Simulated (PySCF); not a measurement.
How methods differ on the fine-structure interval of Md⁹²⁺

Md⁹²⁺ [He] 2s2 2p5 [2p1/2^2 2p3/2^3, M_J = 3/2] → Md⁹²⁺ [He] 2s2 2p5 [2p1/2^1 2p3/2^4, M_J = 1/2], as a difference of total energies. Computed with PySCF 2.14 in an even-tempered Gaussian basis (16 s from 98 bohr⁻², ratio 2.4; 14 p from 130 bohr⁻², ratio 2.4; 5 d from 430 bohr⁻², ratio 2.6; 4 f from 640 bohr⁻², ratio 2.6), with the two-component X2C-1e Hamiltonian. Correlated levels: nothing frozen; the 26 highest virtual spinors dropped. "Screened" scales the spin-orbit matrix elements by Boettger's factors to mimic the two-electron term; Breit and QED terms are absent.

```json
{"method": "GHF (screened spin-orbit)", "fine-structure interval (cm⁻¹)": "51041000"}
{"method": "GMP2 (screened spin-orbit)", "fine-structure interval (cm⁻¹)": "51045000"}
{"method": "GHF (bare spin-orbit)", "fine-structure interval (cm⁻¹)": "52392000"}
```
